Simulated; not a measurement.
CH$_{5}$F$_{2}$NOSn (`C[O][Sn]([NH2])([F])[F]`), one more setting.

```yaml
crystal:
  periodic: [false, false, false]
  atoms:
    - {symbol: C, position_ang: [0.425274, -1.050845, 1.841662]}
    - {symbol: O, position_ang: [0.692891, -0.798318, 0.403733]}
    - {symbol: Sn, position_ang: [-0.342014, 0.528415, -0.512332]}
    - {symbol: N, position_ang: [-0.230919, 0.315172, -2.308948]}
    - {symbol: F, position_ang: [0.873656, 2.311794, -0.148025]}
    - {symbol: F, position_ang: [-2.070646, 0.908923, 0.151308]}
    - {symbol: H, position_ang: [1.132090, -0.322428, 2.155187]}
    - {symbol: H, position_ang: [0.855820, -1.725658, 2.099232]}
    - {symbol: H, position_ang: [-0.750199, -0.781947, 2.274926]}
    - {symbol: H, position_ang: [-0.768157, -0.926152, -2.982671]}
    - {symbol: H, position_ang: [-0.383986, 1.078579, -3.023321]}
basis:
  gaussian: {orbitals: def2-TZVPP, nuclear_model: gaussian, point_charges: [{charge: 2.00, position_ang: [4.312, -0.094, 0.367]}]}
hamiltonian: {xc: {name: HF}}
correlation: {active_space: {window: {electrons: 2, orbitals: 1}}}
output: {forces: true}
```

```sh
$ dft run in.yaml --threads 2 --pin off --events-out ev --progress --plain --max-ram 32768MiB --backend cpu
```

It prints (some lines left out):

```
Functional definition: HF
1849 factors; integrals over basis functions are off by at most 1.3e-3 eV
mean field evaluation 1: about -15839.1579 eV, gradient 6.2e1 eV
mean field evaluation 2: about -15839.4232 eV, gradient 6.2e1 eV
mean field evaluation 4: about -15846.4852 eV, gradient 4.1e0 eV
mean field evaluation 8: about -15846.5867 eV, gradient 5.7e-1 eV
mean field evaluation 16: about -15846.5882 eV, gradient 1.5e-6 eV
mean field -15846.58823646 eV, -582.3513764865 hartree, gradient 1.5e-6 eV, S^2 0.000000; 0 other end points of the search recorded, 0 dependent functions left out
reference -15846.58823646 eV, -582.3513764865 hartree; 33, 33 occupied and 242, 242 virtual orbitals, 1849 factors
state -15846.58823646 eV, -582.3513764865 hartree
Total energy: -15846.58823646 eV, -582.3513764865 hartree
Atom 0 at     0.425274    -1.050845     1.841662 Å, force    -9.666824    16.998701    -5.413721 eV/Å
Atom 1 at     0.692891    -0.798318     0.403733 Å, force    -0.818597    -0.866426     0.846158 eV/Å
Atom 2 at    -0.342014     0.528415    -0.512332 Å, force    -0.098116     3.906627     4.420329 eV/Å
Atom 3 at    -0.230919     0.315172    -2.308948 Å, force    -1.697706    -4.000258    -9.374431 eV/Å
Atom 4 at     0.873656     2.311794    -0.148025 Å, force    -1.529966    -3.463018    -0.374872 eV/Å
Atom 5 at    -2.070646     0.908923     0.151308 Å, force     1.247253    -0.378807     0.095436 eV/Å
Atom 6 at     1.132090    -0.322428     2.155187 Å, force    -0.460867     1.482700     1.897477 eV/Å
Atom 7 at     0.855820    -1.725658     2.099232 Å, force     7.250428   -15.979544     4.920979 eV/Å
Atom 8 at    -0.750199    -0.781947     2.274926 Å, force     4.116501    -1.397355    -1.637956 eV/Å
Atom 9 at    -0.768157    -0.926152    -2.982671 Å, force     2.155601     5.320634     3.019440 eV/Å
Atom 10 at    -0.383986     1.078579    -3.023321 Å, force     0.199901    -1.828026     1.710209 eV/Å
Dipole moment:    -1.034735    -0.861573    -0.457776 e Å
```

It took 23 s on 2 threads of a server CPU on a shared host, with 0.93 GiB of host memory at the peak.

Hardware for the timed runs behind this: 2 threads (processor not recorded), plus one NVIDIA H100 GPU for one of the runs. Some GPUs were shared, and the program was a development build.
